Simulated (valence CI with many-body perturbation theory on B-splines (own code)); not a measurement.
Results of a calculation; reference values are marked as such.
Rg XL: magnetic and hyperfine properties of the levels

Method: valence CI with perturbative core correlation (CI+MBPT): four valence electrons over a frozen Dirac-Fock core [Xe] 4f14, radial functions for each j: 9 s, 9 p, 10 d, 8 f, 5 g, 3 h, 1 i, with the one-electron correlation potential Σ1 (screened to all orders), the two-electron term Σ2, the three-electron term Σ3, Breit, model QED; selected single and double excitations, second order for the rest (own B-spline code, finite nucleus).

The last digits are not significant, and no measured levels were compared; by estimate large intervals hold to a few tenths of a per cent, small ones and those within an open d or f shell to about a per cent. The list stops below the first excitations out of the core. Only levels of the ground parity were solved; by the run's estimate the other parity begins above the list, which can be wrong where configurations are misplaced. The start configuration was taken from a lighter ion of the sequence.

A/g_I is the dipole constant over the nuclear g factor μ/I (μ in nuclear magnetons, uniformly magnetised nucleus), B/Q the quadrupole constant per barn. Both hold the static response of the core; the bare values leave it out. Large factors of s and p1/2 electrons are usually good to 5 to 10 %; those of open d and f shells near neutrality can be off by tens of per cent, and small factors of p3/2, d and f electrons come from cancelling terms and can be off by a factor of two or in sign, in half-filled shells by more. B is blank for J = 1/2, where it vanishes, and for nearly pure S terms. Energies count from the lowest level. Levels with J = 0 are left out.

Levels are named by their leading jj configuration (3d3/2^4 stands for four electrons in 3d with j = 3/2), which in mixed levels can hold well under half, so a name can repeat and another be missing. Letters in brackets count levels of one name in rising energy.

| Level | E (cm⁻¹) | g | A/g_I (MHz) | A/g_I bare | B/Q (MHz/b) | B/Q bare |
| --- | --- | --- | --- | --- | --- | --- |
| (5d3/2^3 5d5/2) J=1 | 281190 | 1.497 | -9630 | -4590 | 6170 | 5390 |
| (5d3/2^3 5d5/2) J=4 | 314870 | 1.056 | 19600 | 21800 | -2290 | -3450 |
| (5d3/2^3 5d5/2) J=2 | 322210 | 1.179 | 11600 | 14700 | 28900 | 26600 |
| (5d3/2^3 5d5/2) J=3 | 329730 | 1.098 | 17100 | 19700 | 22300 | 20000 |
| (5d3/2^2 5d5/2^2) J=2 [a] | 584290 | 1.343 | -1040 | 2500 | 13000 | 12000 |
| (5d3/2^2 5d5/2^2) J=4 [a] | 595670 | 1.138 | 14300 | 17000 | -13000 | -12800 |
| (5d3/2^2 5d5/2^2) J=3 [a] | 598370 | 1.198 | 9770 | 12700 | 4220 | 3740 |
| (5d3/2^2 5d5/2^2) J=5 | 610270 | 1.087 | 17100 | 19300 | 19100 | 17000 |
| (5d3/2^2 5d5/2^2) J=6 | 620390 | 1.069 | 18600 | 20800 | 24700 | 22000 |
| (5d3/2^2 5d5/2^2) J=1 | 621330 | 1.036 | 21800 | 24200 | 4720 | 4120 |
| (5d3/2^2 5d5/2^2) J=3 [b] | 628250 | 1.047 | 20700 | 22900 | 3710 | 3350 |
| (5d3/2^2 5d5/2^2) J=4 [b] | 633240 | 1.036 | 20500 | 22300 | -2980 | -2250 |
| (5d3/2^2 5d5/2^2) J=2 [b] | 635640 | 1.069 | 18500 | 20700 | 13500 | 12400 |
| (5d3/2^2 5d5/2^2) J=2 [c] | 667500 | 0.965 | 26100 | 27800 | -5130 | -4990 |
| (5d3/2^2 5d5/2^2) J=4 [c] | 679720 | 1.174 | 11800 | 14800 | 37600 | 34300 |
| (5d3/2^2 5d5/2^2) J=2 [d] | 712340 | 1.085 | 18200 | 20700 | -17700 | -15900 |
| (5d3/2 5d5/2^3) J=4 [a] | 900370 | 1.186 | 10400 | 13200 | -26400 | -24500 |
| (5d3/2 5d5/2^3) J=3 [a] | 902170 | 1.236 | 6090 | 8930 | 4810 | 4920 |
| (5d3/2 5d5/2^3) J=1 [a] | 914790 | 1.067 | 16100 | 17400 | 7900 | 6740 |
| (5d3/2 5d5/2^3) J=5 | 921710 | 1.139 | 13900 | 16500 | -16400 | -15200 |
| (5d3/2 5d5/2^3) J=6 | 924640 | 1.090 | 16800 | 19000 | 33100 | 30900 |
| (5d3/2 5d5/2^3) J=2 [a] | 939480 | 1.056 | 19900 | 22100 | 17300 | 15100 |
| (5d3/2 5d5/2^3) J=3 [b] | 945210 | 1.087 | 17100 | 19400 | 5980 | 6330 |
| (5d3/2 5d5/2^3) J=1 [b] | 979370 | 1.386 | -1440 | 3250 | -16400 | -14700 |
| (5d3/2 5d5/2^3) J=3 [c] | 981510 | 1.060 | 19000 | 21100 | 30900 | 27700 |
| (5d3/2 5d5/2^3) J=4 [b] | 984180 | 1.055 | 19300 | 21300 | 31700 | 29500 |
| (5d3/2 5d5/2^3) J=2 [b] | 990400 | 1.122 | 15100 | 17600 | -42000 | -38200 |

The run behind this took 2.3 min on one thread of Intel Xeon Platinum 8375C (Ice Lake). The host was shared with other jobs.
